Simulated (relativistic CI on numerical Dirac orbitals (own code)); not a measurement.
Line list: Electric-dipole lines, Fl⁵³⁺

Calculated at this level of theory: Dirac-Coulomb-Breit CI, KLI orbitals optimised for each configuration, a model potential for QED, unscaled Slater integrals (own radial code, finite nucleus).

Configuration list (outside the closed core [Kr]): 4d10.4f14.5s, 4d10.4f14.5p, 4d10.4f14.5d, 4d10.4f13.5s2, 4d10.4f14.5f, 4d10.4f14.5g, 4d10.4f12.5s.5p2, 4d10.4f13.5s.5p, 4d10.4f13.5p2, 4d10.4f12.5s2.5p, 4d10.4f12.5s.5d2, 4d9.4f14.5s2, 4d10.4f13.5p.5d, 4d10.4f14.6s, 4d10.4f13.5s.5d, 4d10.4f12.5s2.5d. Levels of other configurations are missing.

```tsv
λ vac (nm)	Lower	Upper	A (s⁻¹)	E lower (Ry)	E upper (Ry)
2.2494	4d10.4f13.5s2 2F°_7/2 [3]	4d9.4f14.5s2 2D_5/2 [45]	7.64e+12	30.4996	71.0115
2.4510	4d10.4f13.5s.5p 4D_7/2 [6]	4d10.4f13.5s.5d 4F°_7/2 [74]	4.96e+12	38.2482	75.4283
2.4599	4d10.4f13.5s.5p 4D_7/2 [6]	4d10.4f13.5s.5d 2H°_9/2 [73]	4.00e+12	38.2482	75.2935
2.4671	4d10.4f13.5s.5p 4G_5/2 [10]	4d10.4f13.5s.5d 4H°_7/2 [87]	5.52e+12	41.3286	78.2654
2.4672	4d10.4f13.5s.5p 2G_7/2 [8]	4d10.4f13.5s.5d 2G°_7/2 [79]	4.98e+12	38.8774	75.8127
2.4693	4d10.4f13.5s.5p 2G_9/2 [7]	4d10.4f13.5s.5d 2G°_9/2 [78]	3.87e+12	38.8620	75.7652
2.4704	4d10.4f13.5s.5p 2G_7/2 [8]	4d10.4f13.5s.5d 2G°_9/2 [78]	4.34e+12	38.8774	75.7652
2.4733	4d10.4f13.5s.5p 4D_7/2 [6]	4d10.4f13.5s.5d 4P°_5/2 [72]	5.05e+12	38.2482	75.0927
2.4747	4d10.4f13.5s.5p 2D_5/2 [9]	4d10.4f13.5s.5d 2F°_5/2 [77]	6.41e+12	38.9006	75.7239
2.4747	4d10.4f13.5p2 2F°_7/2 [15]	4d10.4f13.5p.5d 2F_7/2 [148]	9.99e+12	48.0230	84.8458
2.4754	4d10.4f13.5p2 2F°_5/2 [17]	4d10.4f13.5p.5d 2F_5/2 [160]	9.37e+12	51.1404	87.9536
2.4840	4d10.4f13.5s.5p 2G_7/2 [11]	4d10.4f13.5s.5d 2H°_9/2 [93]	8.44e+12	41.9414	78.6271
2.4856	4d10.4f13.5s.5p 2G_9/2 [7]	4d10.4f13.5s.5d 2H°_11/2 [76]	8.45e+12	38.8620	75.5231
2.4877	4d10.4f13.5p2 2F°_7/2 [15]	4d10.4f13.5p.5d 2G_9/2 [146]	9.60e+12	48.0230	84.6533
2.4888	4d10.4f13.5p2 2F°_5/2 [17]	4d10.4f13.5p.5d 2G_7/2 [158]	9.65e+12	51.1404	87.7546
2.4915	4d10.4f13.5p2 2F°_7/2 [15]	4d10.4f13.5p.5d 2D_5/2 [145]	9.57e+12	48.0230	84.5988
2.5113	4d10.4f14.5p 2P°_1/2 [2]	4d10.4f14.5d 2D_3/2 [14]	6.98e+12	8.7161	45.0027
2.7950	4d10.4f13.5s.5p 4D_7/2 [6]	4d10.4f13.5p2 4F°_9/2 [42]	3.45e+12	38.2482	70.8519
2.7986	4d10.4f13.5s2 2F°_7/2 [3]	4d10.4f13.5s.5p 2F_7/2 [25]	6.58e+12	30.4996	63.0609
2.8004	4d10.4f13.5s2 2F°_5/2 [5]	4d10.4f13.5s.5p 2F_5/2 [35]	6.54e+12	33.5598	66.1003
2.8141	4d10.4f13.5s2 2F°_5/2 [5]	4d10.4f13.5s.5p 2G_7/2 [34]	6.45e+12	33.5598	65.9424
2.8166	4d10.4f13.5s2 2F°_7/2 [3]	4d10.4f13.5s.5p 2G_9/2 [24]	6.51e+12	30.4996	62.8534
2.8268	4d10.4f13.5s2 2F°_5/2 [5]	4d10.4f13.5s.5p 2D_3/2 [33]	5.78e+12	33.5598	65.7964
2.8274	4d10.4f13.5s2 2F°_7/2 [3]	4d10.4f13.5s.5p 2D_5/2 [23]	5.29e+12	30.4996	62.7296
2.8350	4d10.4f13.5s.5p 2G_9/2 [7]	4d10.4f13.5p2 2H°_11/2 [44]	3.30e+12	38.8620	71.0050
2.8354	4d10.4f13.5s.5p 2G_7/2 [11]	4d10.4f13.5p2 2H°_9/2 [66]	3.30e+12	41.9414	74.0807
2.8519	4d10.4f14.5s 2S_1/2 [1]	4d10.4f14.5p 2P°_3/2 [4]	4.72e+12	0.0000	31.9533
2.8716	4d10.4f13.5s.5p 2G_9/2 [24]	4d10.4f13.5p2 4G°_11/2 [196]	5.34e+12	62.8534	94.5870
5.2443	4d10.4f13.5s.5p 4G_11/2 [18]	4d10.4f13.5s.5d 4H°_13/2 [98]	1.18e+12	61.6701	79.0465
5.3797	4d10.4f14.5p 2P°_3/2 [4]	4d10.4f14.5d 2D_5/2 [16]	1.13e+12	31.9533	48.8922
```

Terms are leading LS components. Brackets give the number of a level in order of energy, since labels repeat. The list gives strong lines, with weight on those to low levels, without lines whose two gauges differ by over a factor of 2.5, among the lowest 200 of 1620 levels, so that lines to higher ones, which can be the strongest, are missing. Levels whose partners in the same complex of configurations lie outside the list can be far off, and so can their lines. Rates are taken at the computed energies, electric ones in the length gauge.

At this charge energies of transitions that change n are usually good to better than 1 %, and those within a shell (Δn = 0) to a few per cent.

LS names give the leading component of a level, which can be under half, so a name can repeat, a term be missing and a line seem to break the LS rules.

Timing: the calculation behind this took 2.5 s on one thread (processor not recorded).
